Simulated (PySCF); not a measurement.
F₂Sc (SMILES [F][Sc][F]), doublet, geometry from GFN2-xTB (such geometries of metal compounds can be far from the true shape) (the multiplicity is a formal guess), atoms displaced at random by about 0.08 Å a coordinate.

The PySCF input:
```python
from pyscf import gto, scf, dft

mol = gto.M(
    atom='''
Sc    0.427360    0.356887    0.212223
F    -0.800293    0.634927   -1.266144
F    -0.323888   -1.227314    0.689541
''',
    basis='def2-svp',
    charge=0,
    spin=1,
    verbose=4,
)

mf = dft.UKS(mol)
mf.xc = 'b3lyp'
mf.kernel()
g = mf.nuc_grad_method()
grad = g.kernel()
```

Problem. What does this run give for the HOMO energy, Mulliken (on the basis functions themselves) charges in atom order?

Solution. 
```
Property                                                                                   Value
------------------------------------------------------------------  ----------------------------
HOMO energy                                                                             -4.90 eV
Mulliken (on the basis functions themselves) charges in atom order  Sc1 0.81, F2 -0.43, F3 -0.38
```

These values belong to the state on which the SCF converged, which isn't shown to be the lowest.
